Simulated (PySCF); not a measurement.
**Partial charges of `[SiH3][S][GeH2][GeH2][SiH3]`**

Ge2H10SSi2.
Structure used (PBE0-D3(BJ)/def2-SVP), in Å, numbered top down from 1:
```xyz
15
Ge2H10SSi2 angstrom
Si     2.2570   -1.0960    0.0497
S      1.0409   -0.5714    1.7365
Ge     0.3895    1.4773    1.0691
Ge    -1.0604    1.1607   -0.8531
Si    -2.1241   -0.9487   -0.5333
H      3.4453   -0.1981   -0.0658
H      2.7009   -2.5018    0.2677
H      1.4787   -1.0058   -1.2241
H     -0.3768    2.0310    2.2829
H      1.6412    2.3393    0.8049
H     -2.0926    2.3054   -0.9131
H     -0.2413    1.1907   -2.1573
H     -1.1432   -2.0542   -0.7398
H     -2.6714   -1.0130    0.8545
H     -3.2476   -1.1075   -1.5073
```

Density: PBE0/pcSseg-1 (PySCF); schemes: Mulliken, IAO, Hirshfeld and ESP-fitted. One conformer (not necessarily the lowest) at the PBE0-D3(BJ)/def2-SVP geometry, without solvent, vibrations or thermal averaging. The calculation is non-relativistic, for germanium too.

Question: Which atoms carry the highest charge in the Mulliken, IAO, Hirshfeld and ESP-fitted schemes?

Answer: All schemes agree: Mulliken Si1 (+0.448); IAO Si1 (+0.516); Hirshfeld Si1 (+0.277); ESP-fitted Si1 (+0.287).

Question: For which atoms does the sign change between the 4 schemes (beyond +0.03 e in one, beyond −0.03 e in another)?

Answer: Ge4, H9, H10, H11 and H12.

Question: Which atoms carry the lowest charge in the Mulliken, IAO, Hirshfeld and ESP-fitted schemes?

Answer: All schemes agree: Mulliken S2 (-0.422); IAO S2 (-0.402); Hirshfeld S2 (-0.173); ESP-fitted S2 (-0.297).

Question: What partial charge does each atom carry?

Answer: In e:

```tsv
atom	environment	Mulliken	IAO	Hirshfeld	ESP-fitted
Si1	SiH3 silicon	+0.448	+0.516	+0.277	+0.287
S2	sulfur bonded to Ge and Si	-0.422	-0.402	-0.173	-0.297
Ge3	germanium bonded to Ge, S and 2 H	+0.046	+0.320	+0.227	+0.147
Ge4	germanium bonded to Ge, Si and 2 H	-0.290	+0.068	+0.140	+0.072
Si5	SiH3 silicon	+0.391	+0.311	+0.206	+0.191
H6	Si–H hydrogen	-0.055	-0.113	-0.074	-0.060
H7	Si–H hydrogen	-0.057	-0.091	-0.066	-0.029
H8	Si–H hydrogen	-0.066	-0.120	-0.075	-0.058
H9	Ge–H hydrogen	+0.049	-0.052	-0.058	+0.006
H10	Ge–H hydrogen	+0.042	-0.066	-0.062	-0.023
H11	Ge–H hydrogen	+0.041	-0.050	-0.065	-0.036
H12	Ge–H hydrogen	+0.040	-0.052	-0.065	-0.035
H13	Si–H hydrogen	-0.057	-0.089	-0.070	-0.053
H14	Si–H hydrogen	-0.051	-0.087	-0.070	-0.050
H15	Si–H hydrogen	-0.060	-0.092	-0.073	-0.060
```

Mean size of the charges over all atoms: IAO 0.162 e, Mulliken 0.141 e, Hirshfeld 0.113 e, ESP-fitted 0.094 e. Each set sums to the total charge, 0, to within 0.001 e. The Mulliken scheme counts on each atom the diagonal of the density matrix times the overlap matrix over that atom's basis functions. The IAO scheme counts the electrons in orthogonalised intrinsic atomic orbitals, a minimal basis polarised so that it spans the occupied orbitals exactly.

Question: Sum the charges by element, for elements with more than one atom.

Answer: 
```csv
element,atoms,Mulliken,IAO,Hirshfeld,ESP-fitted
Si,2,+0.840,+0.827,+0.483,+0.478
Ge,2,-0.243,+0.387,+0.367,+0.219
H,10,-0.175,-0.813,-0.677,-0.399
```

Question: How many electrons does the Mulliken scheme count on Ge4?

Answer: Z − q = 32 − (-0.290) = 32.290.

The PBE0/pcSseg-1 NMR shielding run behind this (15 atoms in its input) took 38 s on one thread (processor not recorded).
